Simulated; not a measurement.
Reactions of `C[SiH](Cl)[SiH2]F`.

Computed with an electronic-structure code on PBE0-D4/def2-TZVP structures; ΔE is electronic, products minus reactants. CCSD(T)/CBS adds triple-zeta CCSD(T) − MP2 to the extrapolated MP2 energy (def2 sets, frozen cores). This one scheme is used for every species. Functionals use def2-TZVPP. def2 core potentials past Kr. For Br, Ge, I outer-core shells are correlated without core-valence functions, which leaves a few kJ/mol of doubt a bond. Scalar relativity is left out up to krypton. One conformer a species, not always the lowest. Close contacts that the SMILES don't draw, and that count in the energies: Al···Cl 2.52 Å in `C[SiH](Cl)[SiH2][AlH2]`.

```tsv
reaction	r2SCAN-D4 (kJ/mol)	CCSD/CBS(def2) (kJ/mol)
`C[SiH](Cl)[SiH2]F` + `C#[C][GeH]([CH3])[F]` → `C#C[SiH](C)Cl` + `[CH3][GeH]([F])[SiH2]F`	-31	-28
`C[SiH](Cl)[SiH2]F` + `F[C]1=[C](F)[GeH2]1` → `C[SiH](F)[SiH2]F` + `F[C]1=[C](Cl)[GeH2]1`	-62	-70
`C[SiH](Cl)[SiH2]F` → `FC([SiH3])([SiH3])Cl`	404	414
`C[SiH](Cl)[SiH2]F` + H–F → `C[SiH](F)[SiH2]F` + HCl	-29	-28
`C[SiH](Cl)[SiH2]F` + HI → `C[SiH](Cl)I` + `F[SiH3]`	-96	-103
`C[SiH](Cl)[SiH2]F` + CH₄ → `C[SiH2][SiH](C)Cl` + H–F	130	127
`C[SiH](Cl)[SiH2]F` + `[AlH3]` → `C[SiH](Cl)[SiH2][AlH2]` + H–F	70	83
`C[SiH](Cl)[SiH2]F` + HCl → `C[SiH](Cl)Cl` + `F[SiH3]`	-113	-116
`C[SiH](Cl)[SiH2]F` + `NBO` → `NBO[SiH2]F` + `C[SiH2]Cl`	-121	-131
`C[SiH](Cl)[SiH2]F` + HBr → `C[SiH](Cl)Br` + `F[SiH3]`	-107	-114
```

Problem. Give the CCSD(T)/CBS values in the same order. (Estimate.)

Solution. The calculation gave: -28, -70, 408, -25, -103, 124, 74, -114, -127, -112 kJ/mol.

Largest T1 diagnostic: 0.014, for `F[C]1=[C](F)[GeH2]1`.

Wall-clock times of runs on species here (2 to 14 atoms): PBE0-D4/def2-TZVPP single point (23 runs), 0.15 to 5.5 s each on 2 to 4 threads, plus one NVIDIA H100 GPU for one of the runs; PBE0-D4/def2-TZVP vibrational analysis (18 runs), 1.2 s to 3.8 min each on 2 to 4 threads. They ran on various AMD EPYC, Arm Neoverse and Intel Xeon processors (where recorded). Some hosts and some GPUs were shared with other jobs. The program was a development build.
